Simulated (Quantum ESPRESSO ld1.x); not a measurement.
Results of a calculation; reference values are marked as such.
Am3+, 92 electrons, occupied as [Rn] 5f6.

Level of theory: Dirac Kohn-Sham, revPBE, spin-unpolarised, spherical densities, point nucleus; open shells are shared between the two j in proportion to 2j + 1 (ld1.x of Quantum ESPRESSO 7.5).

Energy parts (hartree):
total: -30520.01
kinetic: 38180.34
electron-nucleus: -79427.57
Hartree: 11235.52
exchange-correlation: -508.30

Orbitals (lengths in bohr, moments of r in powers of bohr; r(max) is where P^2 peaks):
\begin{tabular}{lrrrrr}
orbital & occ. & eigenvalue (hartree) & <r^4> & r(max) & <1/r> \\ \hline
1s1/2 & 2 & -4607.16 & 1.641e-07 & 0.0076 & 130.7 \\
2s1/2 & 2 & -871.788 & 0.00002192 & 0.046 & 33.25 \\
2p1/2 & 2 & -841.149 & 0.00001244 & 0.033 & 33.10 \\
2p3/2 & 4 & -675.821 & 0.00002484 & 0.042 & 23.65 \\
3s1/2 & 2 & -223.053 & 0.0007789 & 0.131 & 12.04 \\
3p1/2 & 2 & -209.199 & 0.0006577 & 0.121 & 11.92 \\
3p3/2 & 4 & -170.777 & 0.001088 & 0.140 & 9.416 \\
3d3/2 & 4 & -149.270 & 0.0006825 & 0.107 & 9.320 \\
3d5/2 & 6 & -141.626 & 0.0007865 & 0.112 & 8.834 \\
4s1/2 & 2 & -58.6285 & 0.01555 & 0.289 & 5.161 \\
4p1/2 & 2 & -52.3405 & 0.01573 & 0.286 & 5.042 \\
4p3/2 & 4 & -42.1611 & 0.02472 & 0.321 & 4.184 \\
4d3/2 & 4 & -32.2817 & 0.02545 & 0.308 & 4.007 \\
4d5/2 & 6 & -30.4317 & 0.02877 & 0.318 & 3.836 \\
4f5/2 & 6 & -17.4298 & 0.02899 & 0.269 & 3.581 \\
4f7/2 & 8 & -16.9344 & 0.03075 & 0.273 & 3.517 \\
5s1/2 & 2 & -13.9507 & 0.2693 & 0.598 & 2.311 \\
5p1/2 & 2 & -11.4546 & 0.3192 & 0.613 & 2.197 \\
5p3/2 & 4 & -8.95161 & 0.5064 & 0.685 & 1.875 \\
5d3/2 & 4 & -5.31657 & 0.8255 & 0.737 & 1.655 \\
5d5/2 & 6 & -4.94314 & 0.9466 & 0.754 & 1.589 \\
6s1/2 & 2 & -2.84078 & 6.277 & 1.26 & 0.9765 \\
6p1/2 & 2 & -2.10269 & 9.822 & 1.37 & 0.8695 \\
6p3/2 & 4 & -1.68382 & 17.04 & 1.56 & 0.7387 \\
5f5/2 & 2.57143 & -1.10137 & 6.723 & 0.936 & 1.078 \\
5f7/2 & 3.42857 & -1.05445 & 7.552 & 0.959 & 1.050 \\
\end{tabular}

The highest occupied level is 5f7/2 at -28.693 eV. Summed over all electrons, <r^2> = 50.79 bohr^2, which gives a Langevin (diamagnetic) susceptibility term of -40.2 x 10^-6 cm^3/mol.

The calculation behind this needed 2.4 s of wall time on one thread (processor not recorded).
